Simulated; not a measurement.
Harmonic frequencies (cm⁻¹) at PBE0-D4/def2-TZVP from the program: 130, 183, 197, 216, 235, 286, 458, 571, 637, 730, 746, 761, 897, 945, 984, 1107, 1142, 1470, 1569, 3070, 3146, 3584, 3688, 3883.

Each molecule was computed in one conformer, which needn't be the lowest.

Task: Which molecule is it?
A. `BCS[SiH](F)Cl`
B. `[OH][Sb]([OH])[SiH2]S`
C. `[NH2][Ge]1([OH])[CH2][O]1`
D. `N[C](=O)[GeH2][OH]`

Result: C.

Wall-clock times of runs on species here: PBE0-D4/def2-TZVP vibrational analysis (4 runs), 69 s to 4.2 min each. They ran on 4 threads of various AMD EPYC, Arm Neoverse and Intel Xeon processors (where recorded). Some shared hosts; development build.
